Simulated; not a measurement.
Results of a calculation; reference values are marked as such.
Problem. Coherent X-ray form factor from a spherical all-electron density. Code: a radial shooting solver on a logarithmic mesh with Libxc functionals. Model: Dirac Kohn-Sham, PBE, spin-unpolarised, spherical densities, finite nucleus; Fermi nuclear charge, rms radius of each element as measured or else 0.836 A^(1/3) + 0.57 fm.

| sin(theta)/lambda (1/angstrom) | f0 (electrons) |
|---|---|
| 0.05 | 91.411 |
| 0.1 | 89.704 |
| 0.15 | 87.043 |
| 0.2 | 83.670 |
| 0.25 | 79.850 |
| 0.3 | 75.837 |
| 0.4 | 68.011 |
| 0.5 | 61.144 |
| 0.6 | 55.408 |
| 0.8 | 46.514 |
| 1 | 39.805 |
| 1.25 | 33.371 |
| 1.5 | 28.323 |
| 2 | 20.774 |

The species is in the configuration that NIST lists as its ground one. Which atom or ion scatters so?

Solution. The mendelevium ion Md9+, [Rn] 5f6. Extrapolating in s^2 from the first two rows gives f0(0) = 92.0, near the electron count 92; among species with that count, the fall with angle is slower the higher Z, and the table is that of Z = 101; from so few rows the species is fixed only to a neighbour or two.

Time and hardware: the calculation behind this took 0.17 s on one thread (processor not recorded).
